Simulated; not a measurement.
The numbers below are computed, except where a source is named.
The samarium ion Sm2+, configuration [Xe] 4f6 (the NIST ground configuration).

Code: a radial shooting solver on a logarithmic mesh with Libxc functionals. Model: scalar-relativistic Kohn-Sham, exchange-only LDA, spin-polarised, spherical densities, point nucleus; open shells are filled with parallel spins first (spin-orbit coupling, left out, can overturn this in heavy ions).

Energy parts (eV):
total: -283367.03
kinetic: 302979.96
electron-nucleus: -689574.29
Hartree: 109265.14
exchange: -6037.84

Orbitals (lengths in bohr, moments of r in powers of bohr; r(max) is where P^2 peaks):
| orbital | occ. | eigenvalue (eV) | r(max) |
|---|---|---|---|
| 1s down | 1 | -46644.51 | 0.01450 |
| 1s up | 1 | -46644.50 | 0.01450 |
| 2s up | 1 | -7631.761 | 0.08222 |
| 2s down | 1 | -7631.700 | 0.08222 |
| 2p up | 3 | -6811.877 | 0.06636 |
| 2p down | 3 | -6811.836 | 0.06636 |
| 3s up | 1 | -1680.605 | 0.2339 |
| 3s down | 1 | -1678.568 | 0.2338 |
| 3p up | 3 | -1424.305 | 0.2293 |
| 3p down | 3 | -1422.286 | 0.2291 |
| 3d up | 5 | -1076.321 | 0.1877 |
| 3d down | 5 | -1074.743 | 0.1875 |
| 4s up | 1 | -344.2587 | 0.5397 |
| 4s down | 1 | -339.2495 | 0.5393 |
| 4p up | 3 | -260.0272 | 0.5633 |
| 4p down | 3 | -255.0133 | 0.5629 |
| 4d up | 5 | -141.8495 | 0.5879 |
| 4d down | 5 | -136.8605 | 0.5873 |
| 5s up | 1 | -56.4600 | 1.255 |
| 5s down | 1 | -53.3779 | 1.267 |
| 5p up | 3 | -36.1279 | 1.425 |
| 5p down | 3 | -33.7403 | 1.448 |
| 4f up | 6 | -15.8338 | 0.6140 |
| 6s up | 0 | -13.2145 | 3.201 |
| 5d up | 0 | -13.0226 | 2.031 |
| 6s down | 0 | -12.6044 | 3.272 |
| 5d down | 0 | -11.9416 | 2.128 |
| 4f down | 0 | -11.5172 | 0.6168 |

The highest occupied level is 4f up at -15.834 eV. The density falls to 0.001 e/bohr^3 at r = 3.54 bohr. Summed over all electrons, <r^2> = 40.87 bohr^2, which gives a Langevin (diamagnetic) susceptibility term of -32.4 x 10^-6 cm^3/mol. For comparison, the ionisation energy in NIST's Atomic Spectra Database is 23.6 eV (semi-empirical). In exact Kohn-Sham theory the highest level is minus the ionisation energy, but local and semilocal functionals leave it too shallow, through self-interaction and a potential that decays too fast; potentials with the right tail come closer. Spin moment in Bohr magnetons: 6.

Run on one thread of a shared host, so times are rough (Intel(R) Xeon(R) Platinum 8488C): 0.29 s of CPU time, 0.33 s wall, 16 iterations on 2587 mesh points.
